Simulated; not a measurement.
The gradient vanishes at this geometry of C2H10OSi2 (drawn as OCC([SiH3])[SiH3]) (point group C1).

```xyz
15

O      0.6025    -2.3233     0.5795
C      0.0718    -1.4126    -0.3564
C      0.4348     0.0484    -0.0658
Si    -0.3495     0.7092     1.5108
Si     0.0164     1.1638    -1.5236
H      0.2511    -2.1098     1.4488
H     -1.0202    -1.5189    -0.4357
H      0.4904    -1.7211    -1.3190
H      1.5237     0.1107     0.0637
H     -0.2798    -0.3051     2.6047
H     -1.7876     1.0206     1.2861
H      0.3480     1.9359     1.9733
H      0.8241     0.7816    -2.7138
H     -1.4249     1.0370    -1.8696
H      0.2992     2.5837    -1.1829
```
Charge 0, spin multiplicity 1.

Minimum or saddle, according to PBE0/def2-TZVP, restricted as run?

Minimum. Harmonic wavenumbers (cm⁻¹): 85, 111, 119, 164, 173, 236, 318, 390, 554, 573, 595, 654, 746, 823, 909, 938, 942, 946, 948, 954, 968, 1042, 1072, 1087, 1181, 1275, 1377, 1420, 1506, 2186, 2216, 2218, 2225, 2226, 2239, 2993, 3045, 3076, 3840. Another start of this set ends 0.54 kcal/mol lower at this level (same bonds; that end against this one: another conformation, O–C–C–Si torsions 50/174° against 67/168°; C1).
